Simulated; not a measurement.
Values are calculated unless marked as measured or tabulated.
Sm XIX, 44 electrons, occupied as [Kr] 4d7.75 5p0.25 (fractional occupations, a model configuration).

Code: a radial shooting solver on a logarithmic mesh with Libxc functionals. Model: Dirac Kohn-Sham, OLYP, spin-unpolarised, spherical densities, point nucleus; open shells are shared between the two j in proportion to 2j + 1.

Energy parts (eV):
total: -280818.19
kinetic: 304800.51
electron-nucleus: -668092.09
Hartree: 88558.38
exchange-correlation: -6084.99

Orbitals (lengths in bohr, moments of r in powers of bohr; r(90%) holds 90 % of the orbital's charge):
orbital       occ.  eigenvalue (eV)  r(90%)      <r>  <1/r>      <r^4>
1s1/2            2        -47079.85  0.0411  0.02274  68.82  1.318e-06
2s1/2            2        -8071.938   0.150  0.09649  16.36  0.0002113
2p1/2            2        -7674.579   0.133  0.08073  16.33  0.0001314
2p3/2            4        -7071.904   0.142  0.08735  14.56  0.0001695
3s1/2            2        -2117.806   0.373   0.2539  5.962   0.008217
3p1/2            2        -1947.375   0.366   0.2435  5.876   0.007509
3p3/2            4        -1824.551   0.383   0.2560  5.430   0.009063
3d3/2            4        -1530.109   0.355   0.2276  5.304   0.006617
3d5/2            6        -1503.374   0.360   0.2315  5.192   0.007012
4s1/2            2        -747.6435   0.792   0.5557  2.597     0.1708
4p1/2            2        -680.3955   0.810   0.5629  2.511     0.1858
4p3/2            4        -649.8782   0.842   0.5858  2.369     0.2166
4d3/2          3.1        -537.9777   0.881   0.5992  2.210     0.2548
4d5/2         4.65        -531.9559   0.890   0.6061  2.177     0.2660
5p1/2    0.0833333        -335.9518    1.55    1.105  1.258      2.527
5p3/2     0.166667        -326.2645    1.59    1.140  1.206      2.843

The highest occupied level is 5p3/2 at -326.26 eV. Summed over all electrons, <r^2> = 7.836 bohr^2, which gives a Langevin (diamagnetic) susceptibility term of -6.21 x 10^-6 cm^3/mol. The density falls to 0.001 e/bohr^3 at r = 1.83 bohr.

Time and hardware: the calculation behind this took 0.17 s (wall time) on one thread (processor not recorded).
